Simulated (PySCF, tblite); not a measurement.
Isomers of C5H8O4. Level: GFN2-xTB in tblite, geometry and Hessian alike; calculated harmonic values, unscaled, isolated species. The method is semi-empirical: single wavenumbers can be off by several per cent or more. One conformer each.

Electronic energies: PBE0/pcSseg-1 single points on the GFN2-xTB geometries (PySCF, gas phase).

```
              SMILES  electronic energy, lowest = 0 (kJ/mol)
     CCOC(=O)C(=O)OC                                    11.0
COC(=O)[C@@H](C)OC=O                                     0.0
      O=C(O)C1COCOC1                                    25.4
 O=C(O)[C@@H]1CCOCO1                                    28.7
```

Q: How do GFN2-xTB zero-point energies change the relative energies?

A: 
| SMILES | ZPE (kJ/mol) | of it from modes above 1550 cm⁻¹ | electronic (kJ/mol) | with ZPE, lowest = 0 (kJ/mol) | lowest mode (cm⁻¹) | rings |
| --- | --- | --- | --- | --- | --- | --- |
| COC(=O)[C@@H](C)OC=O | 336.7 | 164.6 | 0.0 | 0.0 | 21 | 0 |
| CCOC(=O)C(=O)OC | 337.6 | 165.4 | 11.0 | 11.9 | 17i | 0 |
| O=C(O)C1COCOC1 | 346.7 | 153.6 | 25.4 | 35.5 | 24 | 1 |
| O=C(O)[C@@H]1CCOCO1 | 346.4 | 154.2 | 28.7 | 38.4 | 38 | 1 |

The zero-point energies span 10.0 kJ/mol, from `COC(=O)[C@@H](C)OC=O` to `O=C(O)C1COCOC1`. Slightly imaginary modes are left out of the zero-point energy: `CCOC(=O)C(=O)OC` 16.8i cm⁻¹. The order is unchanged.

Q: And how do the electronic energies of GFN2-xTB itself compare?

A: `COC(=O)[C@@H](C)OC=O` 18.6; `CCOC(=O)C(=O)OC` 36.8; `O=C(O)C1COCOC1` 0.0; `O=C(O)[C@@H]1CCOCO1` 8.8 kJ/mol, lowest = 0. Against the energies above, taken from the same isomer `COC(=O)[C@@H](C)OC=O`, the largest difference is 44.0 kJ/mol.

Wall times with 17 atoms in the input, where recorded: PBE0/pcSseg-1 NMR shielding in PySCF (4 runs), 34 s to 2.1 min each. They ran on one thread of Intel Xeon at 2.5 GHz (where recorded). The times give a sense of scale. Some hosts were shared with other jobs, which can slow a run.
